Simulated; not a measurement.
Input:

Input:
```yaml
crystal:
  periodic: [false, false, false]
  atoms:
    - {symbol: Zr, position_ang: [-0.00000000, -0.00000000, -0.28629840]}
    - {symbol: O, position_ang: [0.00000000, 0.00000000, 1.43149202]}
basis:
  gaussian:
    orbitals: def2-SVPD
magnetization: {spin_polarized: false}
correlation: {method: ccsd_t, electrons: outside_noble_gas}
output: {forces: true}
```

### Question
Predict the final energy.

### Answer
-121.60512 Eh (CCSD(T)/def2-SVPD). The basis has 57 functions.
